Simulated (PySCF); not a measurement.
## Telling isomers of C3H10OSi3 apart by NMR

[PySCF 2.14.0 with density-fitted response routines: GIAO PBE0/pcSseg-1 shieldings; geometry from GFN2-xTB; non-relativistic; no solvent; fast rotation and ring inversion assumed for equivalent nuclei; single conformer]

Scale: 1H (31.72 ppm), 13C (186.93 ppm) vs TMS (reference shieldings calculated alike). Where no couplings were computed, multiplicities follow the n + 1 count of equivalent neighbours, and m marks all less simple cases (inequivalent or close neighbours, rings, F or P nearby). Shifts are as computed. Against solution values, carbons near 30 ppm lie about +3 ppm off and those near 130 ppm about +5 ppm. Of 1211 compounds with measured shifts, 218 miss one by over three times the rms of a fit or turn the order of signals round; such compounds aren't used in these exercises.

(1) Tabulate the signals of `C=C(C=O)[SiH]([SiH3])[SiH3]`, `CC1=CO[SiH2][Si@H]1[SiH3]` and their relative energies.

(2) What is the quickest way to tell C=C(C=O)[SiH]([SiH3])[SiH3] from CC1=CO[SiH2][Si@H]1[SiH3]?

## Answers

(1) 
```json
{"SMILES": "C=C(C=O)[SiH]([SiH3])[SiH3]", "carbon types": "1×C 1×CH 1×CH2", "δC": "203.7, 159.3, 154.4", "δH": "9.78 (s, 1H), 7.40 (br s, 1H), 6.96 (br s, 1H), 4.01 (sept, 1H), 3.60 (d, 6H)", "E rel. (kcal/mol)": "29.8"}
{"SMILES": "CC1=CO[SiH2][Si@H]1[SiH3]", "carbon types": "1×C 1×CH 1×CH3", "δC": "161.1, 109.5, 17.8", "δH": "6.72 (s, 1H), 5.44 (m, 1H), 5.29 (m, 1H), 4.41 (m, 1H), 3.60 (d, 3H), 2.01 (s, 3H)", "E rel. (kcal/mol)": "0.0"}
```

Energies are electronic energies at PBE0/pcSseg-1 on these geometries, without zero-point or thermal terms, each for the one conformer computed, which needn't be the lowest.

(2) Both give the same number of carbon signals, but DEPT or the intensities differ. The first has a β carbon of a C=C–C=O unit (CH2) at 154.4 ppm, the second an allylic methyl carbon (CH3) at 17.8 ppm. Their most deshielded carbons lie at 203.7 and 161.1 ppm. In the proton spectra the most deshielded non-exchanging signals are 9.78 (s, 1H) and 6.72 (s, 1H).

Cost: of two timed runs behind this (PBE0/pcSseg-1 NMR shielding; inputs of 17 atoms), the shorter took 1.7 min of wall time and the longer 1.8 min, on one thread of AMD EPYC or Intel Xeon at 2.5 GHz. The hosts were shared, so the times are rough.
